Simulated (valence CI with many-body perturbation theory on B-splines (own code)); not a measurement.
**Rg7+: magnetic and hyperfine properties of the levels**

Computed by relativistic CI+MBPT: four valence electrons over a frozen Dirac-Fock core [Rn] 5f14, a basis of 9 s, 9 p, 10 d, 8 f, 5 g, 3 h, 1 i functions for each j, with the one-electron correlation potential Σ1, the two-electron term Σ2, the three-electron term Σ3, Breit, model QED; selected CI, second order for the rest, scaled by the run's own slope (own B-spline code, finite nucleus).

No measured spectrum was set against this ion. As an estimate, terms of the open shell hold to 2 to 4 % of their energy, and close levels can change places; different configurations can be misplaced against each other by 1,000 to 8,000 cm⁻¹. Core correlation moves these levels by up to 15000 cm⁻¹, and in measured spectra 5 to 20 % of such shifts remained as error; rates that hang on mixing are uncertain with them. The start configuration was taken from a lighter ion of the sequence.

A/g_I is the dipole constant over the nuclear g factor μ/I (μ in nuclear magnetons, uniformly magnetised nucleus), B/Q the quadrupole constant per barn. Both hold the static response of the core; the bare values leave it out. Large factors of s and p1/2 electrons are usually good to 5 to 10 %; those of open d and f shells near neutrality can be off by tens of per cent, and small factors of p3/2, d and f electrons come from cancelling terms and can be off by a factor of two or in sign, in half-filled shells by more. B is blank for J = 1/2, where it vanishes, and for nearly pure S terms. Energies count from the lowest level. Levels with J = 0 are left out.

Levels are named by their leading jj configuration (3d3/2^4 stands for four electrons in 3d with j = 3/2), which in mixed levels can hold well under half, so a name can repeat and another be missing. Letters in brackets count levels of one name in rising energy.

```
                     Level  E (eV)      g  A/g_I (MHz)  A/g_I bare  B/Q (MHz/b)  B/Q bare
       (6d3/2^3 6d5/2) J=1   2.976  1.500        -3310        -649          801       614
       (6d3/2^3 6d5/2) J=2   4.317  1.296        -1970        1140         2510      1950
       (6d3/2^3 6d5/2) J=4   4.498  1.103         53.1        2460         -319     -1090
       (6d3/2^3 6d5/2) J=3   4.828  1.203        -1300        1900         1940      1190
 (6d3/2^2 6d5/2^2) J=2 [a]   7.271  1.140          450         626         1720      1770
 (6d3/2^2 6d5/2^2) J=4 [a]   7.428  1.155         -289        1890        -1400     -1700
 (6d3/2^2 6d5/2^2) J=3 [a]   7.595  1.117          203        1480          656       642
     (6d3/2^2 6d5/2^2) J=5   8.179  1.084          608        2280         2230      1660
     (6d3/2^2 6d5/2^2) J=1   8.186  1.181        -3830        50.6          424       270
     (6d3/2^2 6d5/2^2) J=6   8.605  1.088          362        2410         2810      1990
 (6d3/2^2 6d5/2^2) J=2 [b]   8.866  1.149         2500        4560         1070       761
 (6d3/2^2 6d5/2^2) J=3 [b]   8.958  1.114          351        2980          731       522
 (6d3/2^2 6d5/2^2) J=4 [b]   9.043  1.033          762        2360         -717      -460
 (6d3/2^2 6d5/2^2) J=2 [c]  10.205  0.996         3440        5500         -528      -561
 (6d3/2^2 6d5/2^2) J=4 [c]  10.687  1.234        -1420        1380         3600      3150
          (6d3/2^3 7s) J=1  11.657  0.352       -50800      -47700        -1140     -1060
   (6d3/2 6d5/2^3) J=3 [a]  11.663  1.154          401        1420          488       873
 (6d3/2^2 6d5/2^2) J=2 [d]  11.699  1.222         7280        9640         -998      -859
   (6d3/2 6d5/2^3) J=4 [a]  11.838  1.116         1180        2220        -1540     -1710
   (6d3/2 6d5/2^3) J=1 [a]  12.284  0.742        -5370       -6430          427       110
       (6d3/2 6d5/2^3) J=5  12.321  1.149          739        2670        -1640     -1460
       (6d3/2 6d5/2^3) J=6  12.580  1.078          745        2290         4220      3870
          (6d3/2^3 7s) J=2  12.657  1.104        41000       38900        -3150     -2900
   (6d3/2 6d5/2^3) J=2 [a]  13.022  1.010         3040        4260         2080      1410
   (6d3/2 6d5/2^3) J=3 [b]  13.308  1.090         1660        3170         1640      2030
   (6d3/2 6d5/2^3) J=1 [b]  14.567  1.461         8720       10900        -1560     -1140
   (6d3/2 6d5/2^3) J=3 [c]  14.752  1.075         2190        3770         2870      2310
   (6d3/2 6d5/2^3) J=4 [b]  14.913  1.051         3430        4700         3780      3570
(6d3/2^2 6d5/2 7s) J=3 [a]  14.958  1.228        29300       28500        -1040     -1300
   (6d3/2 6d5/2^3) J=2 [b]  15.185  1.117          731        2800        -3130     -2390
(6d3/2^2 6d5/2 7s) J=2 [a]  15.394  1.317        19700       20500          338      49.9
(6d3/2^2 6d5/2 7s) J=1 [a]  15.940  1.914        43400       43600          772       457
(6d3/2^2 6d5/2 7s) J=4 [a]  16.070  1.198        18300       18900         1520       729
    (6d3/2^2 6d5/2 7s) J=5  16.538  1.201        26800       26700         2860      1730
             (6d5/2^4) J=4  16.667  1.163         1120        2720        -2990     -2310
(6d3/2^2 6d5/2 7s) J=2 [b]  16.833  1.039        14300       14200        -2290     -2070
```

The calculation behind this needed 5.4 min of wall time on one thread of Intel Xeon at 2.3 GHz. The host was shared with other jobs, which can slow a run.
